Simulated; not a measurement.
Values are calculated unless marked as measured or tabulated.
All-electron atom: the selenium ion Se4+ in [Ar] 3d10 4s2.

Level of theory: scalar-relativistic Kohn-Sham, BLYP, spin-polarised, spherical densities, point nucleus (a radial shooting solver on a logarithmic mesh with Libxc functionals).

Energy parts (Ry):
| part | energy |
|---|---|
| total | -4853.13367 |
| kinetic | 4952.80042 |
| electron-nucleus | -11585.49632 |
| Hartree | 1953.23441 |
| exchange-correlation | -173.67217 |

Orbitals (lengths in bohr, moments of r in powers of bohr):
orbital  occ.  eigenvalue (Ry)   <1/r>
1s          2        -923.2176   34.56
2s          2        -121.9636   7.632
2p          6        -107.7630   7.476
3s          2        -19.44491   2.490
3p          6        -15.00177   2.339
3d         10         -7.65669   2.044
4s          2         -4.54684  0.8361
4p          0         -3.54503  0.7309

The highest occupied level is 4s at -61.863 eV. Summed over all electrons, <r^2> = 14.05 bohr^2, which gives a Langevin (diamagnetic) susceptibility term of -11.1 x 10^-6 cm^3/mol. For comparison, the ionisation energy in NIST's Atomic Spectra Database is 68.3 eV (semi-empirical). In exact Kohn-Sham theory the highest level is minus the ionisation energy, but local and semilocal functionals leave it too shallow, through self-interaction and a potential that decays too fast; potentials with the right tail come closer.

Run on one thread of a shared host, so times are rough (Arm Neoverse N1): 0.24 s of CPU time, 0.24 s wall, 15 iterations on 2476 mesh points.
